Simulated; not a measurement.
Values are calculated unless marked as measured or tabulated.
Species: the americium ion Am47+. Configuration: [Kr] 4d10 4f2. Level of theory: scalar-relativistic Kohn-Sham, LDA (Slater exchange, VWN5 correlation), spin-polarised, spherical densities, finite nucleus; open shells are filled with parallel spins first (spin-orbit coupling, left out, can overturn this in heavy ions); Fermi nuclear charge, rms radius 5.9048 fm (a radial shooting solver on a logarithmic mesh with Libxc functionals). Some entries of the table are withheld. Estimate them.

orbital,occ.,eigenvalue (eV),r(max) (bohr),<r> (bohr)
1s down,1,-127466.0,0.007670,0.01302
1s up,1,-127466.0,0.007670,0.01302
2s up,1,-25880.03,0.04599,0.05463
2s down,1,-25879.80,0.04599,0.05463
2p up,3,-21660.84,0.03963,0.05132
2p down,3,-21660.63,0.03963,0.05132
3s up,1,-8180.558,0.1301,0.1403
3s down,1,-8176.755,0.1301,0.1403
3p up,3,-7012.882,0.1335,0.1448
3p down,3,-7008.860,0.1335,0.1448
3d up,5,-6056.915,0.1092,0.1317
3d down,5,-6053.724,0.1091,0.1317
4s up,1,-3503.802,0.2813,0.2888
4s down,1,-3498.758,0.2813,0.2890
4p up,3,-3092.204,0.2985,0.3063
4p down,3,-3087.559,0.2986,0.3065
4d up,5,-2717.281,0.2955,0.3074
4d down,5,-2712.649,0.2956,0.3077
4f up,2,-2369.113,0.2442,(1)
4f down,0,-2363.553,0.2443,(2)
5s up,0,-1916.266,0.5194,0.5105
5s down,0,-1914.003,0.5198,0.5109
5p up,0,-1739.265,0.5540,0.5417
5p down,0,-1737.244,0.5545,0.5422

Answer. 
(1) 4f up <r> (bohr): 0.2845
(2) 4f down <r> (bohr): 0.2847

Run time: the calculation behind this took 0.2 s on one thread (processor not recorded).
